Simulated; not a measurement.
Reactions of C$_{2}$H$_{5}$AlSi, SMILES `C#C[SiH2][AlH2]`.

Computed with an electronic-structure code on PBE0-D4/def2-TZVP structures; ΔE is electronic, products minus reactants. CBS: MP2 limit from def2 TZ/QZ plus the TZ coupled-cluster correction, frozen cores. This one scheme is used for every species. DFT in def2-TZVPP. B3LYP here is the variant with VWN-RPA as its local correlation; programs differ in this. For Ge outer-core shells are correlated without core-valence functions, which leaves a few kJ/mol of doubt a bond. Scalar relativity is left out up to krypton. Each species was taken in one conformer, which may not be the lowest. Close contacts that the SMILES don't draw, and that count in the energies: Al···N 2.27 Å in `BNC[CH2][AlH2]`.

```tsv
reaction	B3LYP-D4 (kJ/mol)	PBE-D4 (kJ/mol)	ωB97X-V (kJ/mol)	CCSD(T)/CBS(def2) (kJ/mol)
`C#C[SiH2][AlH2]` + HCl → `[AlH2][SiH2]Cl` + `C#C`	-52	-48	-55	-53
`C#C[SiH2][AlH2]` + GeH₄ → `[AlH2][SiH2][GeH3]` + `C#C`	11	3	10	7
`C#C[SiH2][AlH2]` → `C#[C][AlH2]` + `[SiH2]`	207	228	220	209
`C#C[SiH2][AlH2]` + PH₃ → `[AlH2][SiH2]P` + `C#C`	16	8	14	13
`C#C[SiH2][AlH2]` + PH₃ → `C#C[SiH2]P` + `[AlH3]`	-14	-9	-15	-16
`C#C[SiH2][AlH2]` + `BNCC` → `BNC[CH2][AlH2]` + `C#C[SiH3]`	1	7	-6	-6
`C#C[SiH2][AlH2]` + `OC[SiH](F)F` → `F[SiH](F)C[O][AlH2]` + `C#C[SiH3]`	-144	-119	-140	-141
`C#C[SiH2][AlH2]` + H₂O → `C#C[SiH2]O` + `[AlH3]`	-87	-64	-88	-85
`C#C[SiH2][AlH2]` + `[SiH3]S` → `C#C[SiH2]S[SiH3]` + `[AlH3]`	-60	-49	-59	-62
`C#C[SiH2][AlH2]` + `NCN` → `NC[NH][AlH2]` + `C#C[SiH3]`	-100	-82	-96	-99
```

Largest T1 diagnostic: 0.014, for `[SiH2]`.

Wall-clock times of runs on species here (2 to 14 atoms): PBE-D4/def2-TZVPP single point (23 runs), 0.25 to 5.5 s each on 2 to 4 threads; PBE0-D4/def2-TZVP vibrational analysis (19 runs), 0.8 s to 4.1 min each on 2 threads. They ran on various Arm Neoverse and Intel Xeon processors (where recorded). Some hosts were shared with other jobs. The program was a development build.
